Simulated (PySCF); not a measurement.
Bond curve of PAt

Set-up: basis P cc-pV(D+d)Z, At cc-pVDZ-PP with ECP60; scalar-relativistic core potentials; PySCF 2.14. Energies in eV from P + At in their ground configurations at the same level. State: ³Σ⁻ (triplet), unpaired electrons π ↑↑.

| R (Å) | UHF-SCS-MP2 |
| --- | --- |
| 2.150 | -0.164 |
| 2.250 | -0.862 |
| 2.350 | -1.254 |
| 2.425 | -1.407 |
| 2.500 | -1.472 |
| 2.575 | -1.470 |
| 2.675 | -1.382 |
| 2.800 | -1.129 |
| 2.950 | -0.787 |
| 3.150 | -0.482 |

Q: Put a parabola through the three lowest points of the UHF-SCS-MP2 curve and estimate Re, k and ωe (reduced mass 26.99 u; 1 eV/Å² = 0.16022 mdyn/Å; ωe = 1302.8·√(k/μ) cm⁻¹).

A: Through R = 2.425, 2.5, 2.575 Å the second-order coefficient is 5.96 eV/Å², so Re ≈ 2.535 Å, k ≈ 1.91 mdyn/Å and ωe ≈ 346 cm⁻¹. A polynomial fit of higher order to the unrounded UHF-SCS-MP2 energies gives Re = 2.535 Å, k = 1.70 mdyn/Å, ωe = 327 cm⁻¹; anharmonicity and rounding make the difference.

The higher-order fit for each curve: UHF-SCS-MP2: Re = 2.535 Å, ωe = 327 cm⁻¹, De = 1.48 eV.

Correlated steps freeze 9 core orbitals. Correlated levels converge slowly with the basis: in double zeta they bind strong bonds too weakly, by up to about 1 eV, and carry superposition errors of some tenths. Spin–orbit coupling is left out, which matters for elements this heavy, above all for dissociation energies. The state was picked by a PBE0 search and need not be the measured ground state.
